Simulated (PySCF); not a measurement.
Computed spin Hamiltonian

Species: C₆H₇NO (charge +1 and doublet state).
Structure used (GFN2-xTB), in Å, numbered top down from 1:
```xyz
15
C6H7NO angstrom
C     -2.4851   -0.8442   -0.3879
C     -1.4801    0.0187   -0.2753
C     -1.5939    1.3928   -0.6018
N     -1.7586    2.4906   -0.8700
C     -0.1153   -0.4468    0.2368
O     -0.0088   -1.3921    0.9336
C      1.0174    0.4514   -0.2572
C      2.3573   -0.2250   -0.1411
H     -3.4608   -0.5190   -0.7284
H     -2.3858   -1.8954   -0.1603
H      0.8134    0.7807   -1.2793
H      0.9484    1.3277    0.4035
H      3.1176    0.4875   -0.4806
H      2.4540   -1.0895   -0.7997
H      2.5759   -0.5292    0.8800
```

The hyperfine couplings belong to this conformer and change with its torsions.

The species is `[CH2+][C](C#N)C(=O)CC` [radical] (charge +1).

Method used: UKS B3LYP, pcH-1 on C H N O, non-relativistic, mean-field spin-orbit, GIAO (PySCF). One conformer (not necessarily the lowest) at the GFN2-xTB geometry, without solvent, vibrations or thermal averaging. Couplings are sensitive to structure, and on GFN2-xTB geometries they can be far from those on DFT ones, by a factor of two or more for some ions and for spin on atoms past the first row. The frame is twisted about the C2–C5 bond at this geometry (dihedral C1–C2–C5–O6 = -25°); couplings at other torsion angles weren't computed. The SCF solution wasn't tested for stability.

```json
{
  "g1, g2, g3": "2.00201, 2.00257, 2.00841",
  "g_iso": "2.00433",
  "Form of g": "close to axial: the two nearest values differ by 9 % of g3 − g1",
  "⟨S²⟩": "0.7572 (exact 0.7500)",
  "α and β electrons": "29, 28",
  "Total energy": "-362.44788 Eh",
  "Basis functions": "270"
}
```

Hyperfine couplings atom by atom, in MHz; T1 to T3 are the principal values of the dipolar part:

```tsv
atom	isotope	a_iso	T1	T2	T3	Mulliken spin population
C1	13C	-4.6	-7.2	-0.3	7.5	-0.01
C2	13C	83.8	-18.7	-14.4	33.1	0.16
C3	13C	-3.2	-4.4	-3.6	8.0	-0.01
N4	14N	1.9	-5.1	-3.9	9.0	0.10
C5	13C	-65.0	-18.7	1.1	17.7	-0.04
O6	17O	-34.3	-181.5	82.9	98.6	0.60
C7	13C	16.2	-18.8	-17.9	36.7	0.15
C8	13C	-6.3	-3.0	-3.0	6.0	0.02
H9	1H	24.6	-2.8	-0.3	3.1	0.01
H10	1H	1.8	-4.2	-2.3	6.5	0.00
H11	1H	0.7	-8.0	-1.7	9.7	0.00
H12	1H	22.4	-7.9	-1.3	9.2	0.01
H13	1H	52.5	-3.7	-1.6	5.3	0.02
H14	1H	12.9	-3.5	-1.6	5.1	0.01
H15	1H	-1.5	-4.5	-0.6	5.1	0.00
```

Largest spin populations (Mulliken): O6 (+0.60), C2 (+0.16), C7 (+0.15) and N4 (+0.10).

C2, the radical centre as drawn in `[CH2+][C](C#N)C(=O)CC`, holds a spin population of +0.16 out of 1.

Axes: g1 points within 5° of the C5–O6 bond.

Under fast tumbling the dipolar parts average out, and these isotropic splittings remain: 1 × 1H (H9, I = 1/2, 2 lines) with 0.88 mT, 3 × 1H (H13/H14/H15, I = 1/2, 4 lines) with 0.76 mT, 2 × 1H (H11/H12, I = 1/2, 3 lines) with 0.41 mT, 1 × 14N (N4, I = 1, 3 lines) with 0.07 mT and 1 × 1H (H10, I = 1/2, 2 lines) with 0.06 mT.

Nuclei that the bonding pattern makes equivalent are averaged, as if the motion that swaps them (rotation, inversion, ring flip) were fast. H9 and H10 aren't averaged: C1 is flat or nearly so (angle sum 360°), and its turn about the short C1–C2 bond (1.33 Å) is taken as slow. The three 1H nuclei of mean +21.3 MHz run from -1.5 to 52.5 MHz in the frozen geometry. The 1H value of +11.5 MHz is a mean of couplings from 0.7 to 22.4 MHz in this one geometry, not an average over conformers.

The 13C coupling of C2 (83.8 MHz) shows only in satellite lines or after enrichment, since that isotope makes up about 1.07 % of natural carbon.

The 17O coupling of O6 (-34.3 MHz) shows only in satellite lines or after enrichment, since that isotope makes up about 0.038 % of natural oxygen.

Cost: the PySCF run behind this (15 atoms in its input) took 92 s of wall time on one thread of Arm Neoverse V1, with a peak memory of 1.1 GiB. The host was shared, so the time is rough.
